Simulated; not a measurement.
Reactions of BFH$_{4}$OSi, SMILES `OB(F)[SiH3]`.

Isolated molecules relaxed with PBE0-D4/def2-TZVP; ΔE leaves out vibrations. CBS: MP2 limit from def2 TZ/QZ plus the TZ coupled-cluster correction, frozen cores. This one scheme is used for every species. DFT in def2-TZVPP. B3LYP here is the variant with VWN-RPA as its local correlation; programs differ in this. Elements past krypton have def2 core potentials. For Br, Ge, In outer-core shells are correlated without core-valence functions, which leaves a few kJ/mol of doubt a bond. Scalar relativity is left out up to krypton. One conformer a species, not always the lowest.

```tsv
reaction	B3LYP-D4 (eV)	CCSD/CBS(def2) (eV)	CCSD(T)/CBS(def2) (eV)
`OB(F)[SiH3]` + `C[CH2][Al]([OH])[Cl]` → `OB([SiH3])Cl` + `C[CH2][Al]([OH])[F]`	0.30	0.29	0.28
`OB(F)[SiH3]` + `Cl[SiH2][NH][GeH3]` → `O[B](F)[GeH3]` + `[SiH3]N[SiH2]Cl`	-0.56	-0.58	-0.57
`OB(F)[SiH3]` + CH₃NH₂ → `CNB(F)[SiH3]` + H₂O	0.04	0.04	0.02
`OB(F)[SiH3]` + `[InH3]` → `O[B](F)[InH2]` + SiH₄	-0.06	-0.09	-0.09
`OB(F)[SiH3]` + `[CH3][AlH][Br]` → `OB(F)[SiH2]Br` + `[CH3][AlH2]`	0.79	0.82	0.81
`OB(F)[SiH3]` + `C=NBC` → `C=NB(O)F` + `CB[SiH3]`	0.60	0.49	0.53
`OB(F)[SiH3]` + H₂O → `OB(O)F` + SiH₄	-1.57	-1.56	-1.52
`OB(F)[SiH3]` + `FC(F)N[SiH3]` → `OB([SiH3])N[SiH3]` + `FC(F)F`	0.33	0.35	0.34
`OB(F)[SiH3]` + `O[SiH3]` → `OB(F)O[SiH3]` + SiH₄	-1.62	-1.63	-1.59
`OB(F)[SiH3]` + HBr → `FB([SiH3])Br` + H₂O	0.66	0.59	0.57
```

Largest T1 diagnostic: 0.014, for `O[B](F)[InH2]`.

Wall-clock times of runs on species here (2 to 13 atoms): PBE0-D4/def2-TZVPP single point (27 runs), 0.2 to 6 s each; PBE0-D4/def2-TZVP vibrational analysis (24 runs), 0.8 s to 4.2 min each. They ran on 2 to 4 threads of various AMD EPYC, Arm Neoverse and Intel Xeon processors (where recorded). Some hosts were shared with other jobs. The program was a development build.
